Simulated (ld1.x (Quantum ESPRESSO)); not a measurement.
Building the TM potential for Pr (Z = 59) (PBEsol, fully relativistic).

The input file (ld1.x (Quantum ESPRESSO) 7.5):

```
&input
   title='Pr', zed=59., rel=2, dft='PBESOL', iswitch=3,
   config='[Xe] 4f3 5d0 6s2 6p0', rel_dist='average',
   nld=7, rlderiv=3.05, eminld=-5.0, emaxld=5.0, deld=0.02
 /
 &inputp
   pseudotype=2, tm=.true., lloc=-2, rcloc=2.50,
   nlcc=.true., rcore=1.10,
   file_pseudopw='Pr.UPF', file_wfcaegen='ae.wfc', file_wfcncgen='nc.wfc', file_beta='beta', file_chi='chi'
 /
4
5S  1  0   2.00   0.00  1.40  1.40  0.0
5P  2  1   6.00   0.00  2.50  2.50  0.0
5D  3  2   0.00   0.00  2.80  2.80  0.0
4F  4  3   3.00   0.00  1.25  1.25  0.0
 &test
   configts(1)='4f3 5s2 5p6 5d0 6s2 6p0'
 /
```

Command:

```bash
ld1.x < Pr.in > Pr.out
```

Resulting log (shortened: banner, matrices, multipoles, cross overlaps and the repeated all-electron block are left out):

```
[... start of the log left out ...]
      Wfc   4F  rcut= 1.249  Using Troullier-Martins method

      Wfc   4F  rcut= 1.249  Using Troullier-Martins method

     ------------------- End of pseudopotential generation -------------------

 state nlj           4           3   2.5000000000000000       not converged
 state nlj           4           3   3.5000000000000000       not converged
 state nlj           5           2   1.5000000000000000       not converged
 state nlj           5           2   2.5000000000000000       not converged
 state nlj           6           1   1.5000000000000000       not converged
 classical turning point too close to mesh           6           1           1
     Computing logarithmic derivative in   3.05333

       Warning: n=4, l=3 expected 0 nodes, found 1
       Setting wfc to zero for this iteration
       (This warning will only be printed once per wavefunction)

       Warning: n=1, l=0 expected 0 nodes, found 1
       Setting wfc to zero for this iteration
       (This warning will only be printed once per wavefunction)

       Warning: n=2, l=1 expected 0 nodes, found 1
       Setting wfc to zero for this iteration
       (This warning will only be printed once per wavefunction)

       Warning: n=2, l=0 expected 1 nodes, found 2
       Setting wfc to zero for this iteration
       (This warning will only be printed once per wavefunction)

 %%%%%%%%%%%%%%%%%%%%%%%%%%%%%%%%%%%%%%%%%%%%%%%%%%%%%%%%%%%%%%%%%%%%%%%%%%%%%%
     Error in routine run_pseudo (1):
     Errors in PS-KS equation
 %%%%%%%%%%%%%%%%%%%%%%%%%%%%%%%%%%%%%%%%%%%%%%%%%%%%%%%%%%%%%%%%%%%%%%%%%%%%%%

     stopping ...
```

The run stopped because the pseudo-atom solver did not find the valence states with the expected number of nodes, which is the usual sign of a ghost state.

The run took about 1.5 s on one core of a shared server CPU.
